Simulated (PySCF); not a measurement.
Si2GeBH7O

The system: Si2GeBH7O, a silylene (divalent Si1, bonded to 1 B + 1 O); neutral, singlet. The structure, one conformer, was relaxed in the gas phase by PBE0-D3(BJ)/def2-SVP. No frequency run checks that it is a minimum.

The lowest triplet lies only 0.96 eV up at this geometry (Tamm-Dancoff CAM-B3LYP/def2-SVPD) and falls further when it relaxes, so it may lie near or below this singlet. Shieldings at and next to the centre that carries it rest on this small gap and are unreliable.

SMILES: [SiH3]B[Si][O][GeH3]

Coordinates in Å:
```
Si1     0.153   -1.164   -1.508
O2      1.597   -0.366   -1.396
Ge3     2.346    0.377    0.069
B4     -0.943   -1.256    0.103
Si5    -2.124    0.388    0.146
H6      3.784    0.741   -0.324
H7      2.285   -0.674    1.189
H8      1.506    1.618    0.412
H9     -1.334   -2.238    0.690
H10    -3.580    0.155   -0.119
H11    -1.984    0.921    1.544
H12    -1.666    1.471   -0.788
```

Shieldings: GIAO PBE0/pcSseg-1. Shifts are against computed references at the same level: H TMS (σ 31.27 ppm), Si TMS (σ 352.0 ppm). Core levels by delta-SCF with SCAN, pcX-2 on the ionised atom and pcseg-1 elsewhere, spin-free X2C (2p3/2 is the spin-free 2p value less a third of a first-order spin-orbit splitting); from the vacuum level, for chosen atoms.

Problem. Give the NMR and core-level values of the distinct atoms.

Solution. 
```
      atoms    bonded to  σ (ppm)  δ (ppm)  core level (eV)
        Si1    1 B + 1 O    -52.4    404.4     2p3/2 106.87
         O2  1 Ge + 1 Si    126.7        -        1s 537.65
        Ge3    1 O + 3 H   1367.4        -                -
         B4   2 Si + 1 H     -4.2        -                -
        Si5    1 B + 3 H    467.4   -115.4     2p3/2 106.19
   H6 H7 H8         1 Ge    25.96     5.31                -
         H9          1 B    20.24    11.02                -
H10 H11 H12         1 Si    27.36     3.90                -
```

Values are those of this one static structure, with the three H of a rotating XH3 group averaged; atoms that internal rotation interchanges would show their mean in an NMR spectrum.

Core levels of B4 are left out, their hole states being strongly spin-contaminated.

Problem. Which of Si1, Si5 holds its core electrons tightest, and by how much against the loosest?

Solution. Si1 (bonded to 1 B + 1 O), by 0.68 eV over Si5 (bonded to 1 B + 3 H).

Problem. By CAM-B3LYP/def2-SVPD (TDDFT singlets, Tamm-Dancoff triplets, ionisation by delta-SCF), where does absorption start, and what does vertical ionisation take?

Solution. The lowest singlet lies at 1.94 eV (f 0.022), the strongest of the first 6 at 5.51 eV (f 0.075), the lowest triplet at 0.96 eV; vertical ionisation takes 7.74 eV.

Shieldings and excitations lack spin-orbit coupling, which matters at and next to atoms heavier than Zn.

Timing: 3 timed runs behind this (inputs of 12 atoms) took 33 s to 1.7 min of wall time each, on one thread of Arm Neoverse V1. For example: PBE0/pcSseg-1 NMR shielding, 33 s; TDDFT CAM-B3LYP/def2-SVPD, 1.7 min. This isn't a like-for-like benchmark. The hosts were shared with other jobs, which can slow a run.
